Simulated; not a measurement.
The berkelium ion Bk3+, configuration [Rn] 5f7 7s1 (not the ground configuration). Calculated with a radial shooting solver on a logarithmic mesh with Libxc functionals: scalar-relativistic Kohn-Sham, r2SCAN, spin-unpolarised, spherical densities, finite nucleus; meta-GGA in the generalised Kohn-Sham scheme; Fermi nuclear charge, rms radius 5.82 fm (estimated from 0.836 A^(1/3) + 0.57 fm).

Radial electron density D(r) = 4 pi r^2 rho(r):

```
   r/bohr * D(r) (the largest magnitude, 194, reaches the edge; | marks zero)
 0.002451 |                     *
 0.003349 |                            *
 0.004575 |                                  *
  0.00625 |                                       *
 0.008538 |                                       *
  0.01166 |                                     *
  0.01581 |                                  *
   0.0216 |                                      *
   0.0295 |                                                 *
  0.04031 |                                                      *
  0.05507 |                                               *
  0.07523 |                                           *
   0.1028 |                                                    *
   0.1393 |                                             *
   0.1903 |                                 *
     0.26 |                                      *
   0.3552 |                            *
   0.4852 |              *
   0.6629 |            *
   0.9056 |       *
    1.227 |    *
    1.677 | *
    2.291 |*
    3.129 *
    4.275 *
     5.84 *
    7.979 *
```

D(r) has 4 maxima, at r = 0.00769, 0.0390, 0.110, 0.268 bohr, and minima at 0.0158, 0.0689, 0.192 bohr, inside which lie 1.82, 10.73, 30.08 electrons.

The calculation behind this took 0.17 s of wall time on one thread (processor not recorded).
